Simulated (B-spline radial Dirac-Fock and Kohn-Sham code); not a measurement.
**Photoabsorption cross section of Hs⁶⁺ by shell**

System: the Hs⁶⁺ ion, configuration 1s2 2s2 2p6 3s2 3p6 3d10 4s2 4p6 4d10 4f14 5s2 5p6 5d10 5f14 6s2 6p6 6d2 (predicted ground configuration).

The run's input, task.json:

```json
{"items": [{
  "Z": 108,
  "q": 6,
  "cfg": [[1, 0, 2], [2, 0, 2], [2, 1, 6], [3, 0, 2], [3, 1, 6], [3, 2, 10], [4, 0, 2], [4, 1, 6], [4, 2, 10], [4, 3, 14], [5, 0, 2], [5, 1, 6], [5, 2, 10], [5, 3, 14], [6, 0, 2], [6, 1, 6], [6, 2, 2]],
  "A": 269,
  "rrms": 5.9666,
  "do": ["binding", "quiet", "photo", "scan"],
  "hv": [21.22, 40.81, 47.7, 100, 117.0, 148.0, 300, 400, 493.0, 660.0, 800, 2000, 2220.0, 3120.0, 15000, 58900.0]
}]}
```

Command: `python xray_run.py task.json out`

Method: the independent-particle Dirac-Slater model, thresholds from Dirac-Fock. Computed with a B-spline atomic structure program.

Computed thresholds (eV): K 173114.0, L1 34848.0, L2 33790.4, L3 25072.8, M1 9378.7, M2 8887.3, M3 6782.7, M4 6036.7, M5 5664.1, N1 2715.5, N2 2481.0, N3 1886.1, N4 1524.0, N5 1424.1, N6 947.0, N7 918.9, O1 744.8, O2 641.8, O3 479.6, O4 328.3, O5 304.5, O6 126.8, O7 122.4, P1 190.1, P2 152.3, P3 118.5, P4 76.72, P5 74.07.

| photon energy (eV) | total (b) | K (%) | L (%) | M (%) | N (%) | O (%) | P (%) |
| --- | --- | --- | --- | --- | --- | --- | --- |
| 100 | 384700 | – | – | – | – | – | 100.0 |
| 117 | 205300 | – | – | – | – | – | 100.0 |
| 148 | 2.380e+07 | – | – | – | – | 98.6 | 1.4 |
| 300 | 333400 | – | – | – | – | 41.4 | 58.6 |
| 400 | 777600 | – | – | – | – | 84.5 | 15.5 |
| 493 | 1.100e+06 | – | – | – | – | 92.0 | 8.0 |
| 660 | 1.085e+06 | – | – | – | – | 94.5 | 5.5 |
| 800 | 953900 | – | – | – | – | 95.2 | 4.8 |
| 2000 | 1.407e+06 | – | – | – | 82.8 | 16.3 | 0.9 |
| 2220 | 1.127e+06 | – | – | – | 82.4 | 16.7 | 1.0 |
| 3120 | 544900 | – | – | – | 81.8 | 17.1 | 1.1 |
| 15000 | 44970 | – | – | 72.6 | 21.2 | 5.5 | 0.7 |
| 58900 | 5138 | – | 73.7 | 19.0 | 5.5 | 1.5 | 0.3 |
